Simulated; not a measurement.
Isoelectronic series with 5 electrons, each ion in its NIST ground configuration. Calculated with a radial shooting solver on a logarithmic mesh with Libxc functionals: scalar-relativistic Kohn-Sham, LDA (Slater exchange, Perdew-Wang correlation), spin-polarised, spherical densities, finite nucleus; open shells are filled with parallel spins first (spin-orbit coupling, left out, can overturn this in heavy ions); Fermi nuclear charge, rms radius of each element as measured or else 0.836 A^(1/3) + 0.57 fm. Total energies (hartree) and mean radii <r> (bohr):

\begin{tabular}{lrrrrrr}
ion & configuration & E (hartree) & 2p up & 2s down & 2s up & 1s down \\ \hline
Hg75+ & [He] 2s2 2p1 & -9488.5069 & 0.06035 & 0.06754 & 0.06749 & 0.01655 \\
Pb77+ & [He] 2s2 2p1 & -10032.1178 & 0.05863 & 0.06535 & 0.06530 & 0.01601 \\
Po79+ & [He] 2s2 2p1 & -10596.5566 & 0.05699 & 0.06325 & 0.06320 & 0.01550 \\
Rn81+ & [He] 2s2 2p1 & -11182.5179 & 0.05543 & 0.06123 & 0.06119 & 0.01501 \\
Ra83+ & [He] 2s2 2p1 & -11791.2770 & 0.05394 & 0.05929 & 0.05925 & 0.01453 \\
Th85+ & [He] 2s2 2p1 & -12423.4968 & 0.05250 & 0.05742 & 0.05738 & 0.01407 \\
U87+ & [He] 2s2 2p1 & -13080.2808 & 0.05113 & 0.05561 & 0.05558 & 0.01362 \\
Pu89+ & [He] 2s2 2p1 & -13762.9827 & 0.04982 & 0.05386 & 0.05383 & 0.01319 \\
Cm91+ & [He] 2s2 2p1 & -14473.4780 & 0.04855 & 0.05217 & 0.05214 & 0.01277 \\
Cf93+ & [He] 2s2 2p1 & -15211.9432 & 0.04734 & 0.05053 & 0.05050 & 0.01237 \\
Fm95+ & [He] 2s2 2p1 & -15980.3587 & 0.04617 & 0.04894 & 0.04891 & 0.01197 \\
No97+ & [He] 2s2 2p1 & -16780.8079 & 0.04505 & 0.04739 & 0.04737 & 0.01159 \\
Rf99+ & [He] 2s2 2p1 & -17614.4590 & 0.04396 & 0.04589 & 0.04586 & 0.01121 \\
Sg101+ & [He] 2s2 2p1 & -18484.3772 & 0.04291 & 0.04442 & 0.04439 & 0.01085 \\
Hs103+ & [He] 2s2 2p1 & -19392.7193 & 0.04190 & 0.04298 & 0.04296 & 0.01049 \\
Ds105+ & [He] 2s2 2p1 & -20339.9635 & 0.04093 & 0.04158 & 0.04156 & 0.01013 \\
\end{tabular}

Run times: 16 timed runs behind this took 0.08 to 0.09 s of wall time each (median 0.08 s), on one thread (processor not recorded).
